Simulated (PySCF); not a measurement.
Here is a job for PySCF.
```python
from pyscf import gto, scf, dft

mol = gto.M(
    atom='''
C    -0.07388241    1.11980998    0.01035255
S    -0.04134435   -0.65009848   -0.00670276
H     1.30919756   -0.80487041    0.00288752
H    -1.10858026    1.45936870    0.00516795
H     0.44489002    1.50553466    0.89456842
H     0.45929671    1.52268287   -0.85749509
''',
    basis='cc-pvdz',
    charge=1,
    spin=1,
    verbose=5,
)

mf = dft.UKS(mol)
mf.xc = 'scan'
mf.kernel()
```

Task: Give the Mulliken (on the basis functions themselves) charges in atom order at the level SCAN/cc-pVDZ (PySCF).

Result: C1 -0.22, S2 0.49, H3 0.20, H4 0.17, H5 0.18, H6 0.18

Task: Predict the <S^2> from SCAN/cc-pVDZ.

Result: 0.755

Task: Give the nuclear repulsion energy, which the geometry alone sets.

Result: 57.1107 Eh

The charges and <S^2> belong to the state on which the SCF converged, which isn't shown to be the lowest.
